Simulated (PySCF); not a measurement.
Isomers of C3H5N. Gas-phase values, no solvent. One relaxed conformer stands for each flexible species; it need not be the lowest. Strings in code marks are SMILES. Quantity: electronic energy of isomers of C3H5N relative to `CCC#N`. Level 1: PBE-D3(BJ)/def2-TZVP // PBE0-D4/def2-TZVP (PySCF). Level 2: PBE0-D4/def2-TZVP (PySCF).

```csv
case,level 1 (kcal/mol),level 2 (kcal/mol)
`C=CN=C` (C–C–N–C torsion 180°),23.4,25.2
`C=C=NC`,24.5,27.1
`C=C=CN` (C–C–N–H torsion 143°),31.8,34.0
`N=C1CC1`,33.0,withheld
`CC#CN`,34.4,34.8
`C1=CNC1`,36.0,36.1
`C#CCN` (C–C–N–H torsion 58°),40.9,41.2
`NC1C=C1` (H–N–C–C torsion 158°),53.4,53.5
```

### Question
Fit level 2 = a + b·x to the 7 complete rows by least squares, with x = level 1 in kcal/mol. Give a, b and the rms residual, and predict the withheld value.

### Answer
Means of the 7 rows: x̄ = 34.914, ȳ = 35.986 kcal/mol. Σ(x − x̄)² = 629.73 and Σ(x − x̄)(y − ȳ) = 578.62, so b = 0.919 and a = ȳ − b·x̄ = 3.90 kcal/mol. The rms residual is 0.65 kcal/mol. At x = 33 the line gives 34.2 kcal/mol. The run for `N=C1CC1` gave 33.6 kcal/mol, so the line is off by 0.6 kcal/mol, within twice the rms residual.

Codes: PySCF.
